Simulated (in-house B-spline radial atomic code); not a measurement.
Inner levels of bohrium as electrons are removed. A shift is the extra binding of the orbital against the neutral atom ([Rn] 5f14 6d3/2(4) 6d5/2(1) 7s2). The density at the nucleus is averaged over the nuclear charge. Computed with an all-electron radial atomic-structure program (B-spline basis): Dirac-Hartree-Fock, jj configuration that fills j = l - 1/2 first, finite nuclei.

A number in brackets counts the electrons of a j subshell.

```json
{"ion": "Bh31+", "configuration": "[Xe] 4f14 5d3/2(4) 5d5/2(4)", "shift of 3d3/2 (eV)": "908.54", "shift of 4d5/2 (eV)": "877.37", "shift of 3s1/2 (eV)": "908.56", "radius of 3d3/2 (bohr)": "0.11085", "radius of 4d5/2 (bohr)": "0.28595", "radius of 3s1/2 (bohr)": "0.11559", "Σ<r²> (bohr²)": "8.4905", "change of density at nucleus (bohr⁻³)": "-6677.3"}
{"ion": "Bh32+", "configuration": "[Xe] 4f14 5d3/2(4) 5d5/2(3)", "shift of 3d3/2 (eV)": "958.16", "shift of 4d5/2 (eV)": "922.81", "shift of 3s1/2 (eV)": "957.86", "radius of 3d3/2 (bohr)": "0.11083", "radius of 4d5/2 (bohr)": "0.2857", "radius of 3s1/2 (bohr)": "0.11558", "Σ<r²> (bohr²)": "8.0376", "change of density at nucleus (bohr⁻³)": "-5516"}
{"ion": "Bh33+", "configuration": "[Xe] 4f14 5d3/2(4) 5d5/2(2)", "shift of 3d3/2 (eV)": "?", "shift of 4d5/2 (eV)": "?", "shift of 3s1/2 (eV)": "?", "radius of 3d3/2 (bohr)": "?", "radius of 4d5/2 (bohr)": "?", "radius of 3s1/2 (bohr)": "?", "Σ<r²> (bohr²)": "?", "change of density at nucleus (bohr⁻³)": "?"}
{"ion": "Bh34+", "configuration": "[Xe] 4f14 5d3/2(4) 5d5/2(1)", "shift of 3d3/2 (eV)": "1059.43", "shift of 4d5/2 (eV)": "1015.23", "shift of 3s1/2 (eV)": "1058.45", "radius of 3d3/2 (bohr)": "0.11079", "radius of 4d5/2 (bohr)": "0.28517", "radius of 3s1/2 (bohr)": "0.11555", "Σ<r²> (bohr²)": "7.1648", "change of density at nucleus (bohr⁻³)": "-3098.4"}
{"ion": "Bh35+", "configuration": "[Xe] 4f14 5d3/2(4)", "shift of 3d3/2 (eV)": "?", "shift of 4d5/2 (eV)": "?", "shift of 3s1/2 (eV)": "?", "radius of 3d3/2 (bohr)": "?", "radius of 4d5/2 (bohr)": "?", "radius of 3s1/2 (bohr)": "?", "Σ<r²> (bohr²)": "?", "change of density at nucleus (bohr⁻³)": "?"}
{"ion": "Bh36+", "configuration": "[Xe] 4f14 5d3/2(3)", "shift of 3d3/2 (eV)": "1163.93", "shift of 4d5/2 (eV)": "1111.39", "shift of 3s1/2 (eV)": "1162.9", "radius of 3d3/2 (bohr)": "0.11075", "radius of 4d5/2 (bohr)": "0.28454", "radius of 3s1/2 (bohr)": "0.11553", "Σ<r²> (bohr²)": "6.3513", "change of density at nucleus (bohr⁻³)": "-427.7"}
```

Problem. Fill in the row of Bh33+.

Solution. shift of 3d3/2 (eV): 1008.46; shift of 4d5/2 (eV): 968.76; shift of 3s1/2 (eV): 1007.83; radius of 3d3/2 (bohr): 0.11081; radius of 4d5/2 (bohr): 0.28544; radius of 3s1/2 (bohr): 0.11557; Σ<r²> (bohr²): 7.5959; change of density at nucleus (bohr⁻³): -4323.1.

Problem. Fill in the row of Bh35+.

Solution. shift of 3d3/2 (eV): 1111.07; shift of 4d5/2 (eV): 1062.21; shift of 3s1/2 (eV): 1109.74; radius of 3d3/2 (bohr): 0.11076; radius of 4d5/2 (bohr): 0.28489; radius of 3s1/2 (bohr): 0.11554; Σ<r²> (bohr²): 6.7441; change of density at nucleus (bohr⁻³): -1842.2.

Run times: 7 timed runs behind this took 0.88 to 3.2 s of wall time each (median 1.2 s), on one thread (processor not recorded).
